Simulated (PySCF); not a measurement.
## One change at a time: excitation energies

Theory: TDDFT CAM-B3LYP/def2-SVPD, vertical, gas phase, core orbitals frozen in the response (PySCF). Geometries: GFN2-xTB; one conformer of each isolated species. Triplets are in the Tamm–Dancoff approximation.

Parent: `C=CN([SiH3])[SiH2]F`, with lowest singlet excitation energy 5.69 eV, HOMO–LUMO gap 8.65 eV, S1–T1 gap 1.53 eV, mean static polarisability 82.0 au, HOMO energy -7.87 eV, LUMO energy 0.78 eV. Its spectrum: 218 nm (f 0.004); 206 nm (f 0.007); 195 nm (f 0.307); 188 nm (f 0.031); 180 nm (f 0.000).

(1) Order the derivatives by their lowest singlet excitation, lowest first, with the shift from the parent.
A. H on C replaced by ethynyl: `C#C/C=C/N([SiH3])[SiH2]F`
B. H on C replaced by CH=NH: `[H]/N=C\C=C/N([SiH3])[SiH2]F`
C. H on C replaced by CN: `N#C/C=C\N([SiH3])[SiH2]F`
D. H on C replaced by CH3: `C/C=C/N([SiH3])[SiH2]F`

(1) B (shift -0.91 eV), A (shift -0.49 eV), C (shift -0.32 eV), D (shift -0.22 eV).

```tsv
change	SMILES	Δ S1 (eV)	Δ gap (eV)	Δ S1−T1 (eV)	Δ α (au)	Δ HOMO (eV)	Δ LUMO (eV)
H on C replaced by CH=NH	[H]/N=C\C=C/N([SiH3])[SiH2]F	-0.91	-0.81	+0.06	+23.9	+0.01	-0.80
H on C replaced by ethynyl	C#C/C=C/N([SiH3])[SiH2]F	-0.49	-0.73	+0.36	+27.6	+0.38	-0.35
H on C replaced by CN	N#C/C=C\N([SiH3])[SiH2]F	-0.32	-0.45	+0.36	+15.2	-0.31	-0.76
H on C replaced by CH3	C/C=C/N([SiH3])[SiH2]F	-0.22	-0.29	-0.13	+13.3	+0.34	+0.05
```

S1 falls most with H on C replaced by CH=NH (-0.91 eV); all changes lower it. S1 is simply the lowest singlet of each species and needn't be the same kind of state throughout. Over these 4 changes the shifts of S1 and of the HOMO–LUMO gap correlate with r = 0.88.

Run times: 5 timed runs behind this (TDDFT CAM-B3LYP/def2-SVPD; inputs of 14 to 17 atoms) took 34 s to 3.6 min of wall time each (median 2.8 min), on one thread of AMD EPYC or Intel Xeon Platinum 8375C. The hosts were shared, so the times are rough.
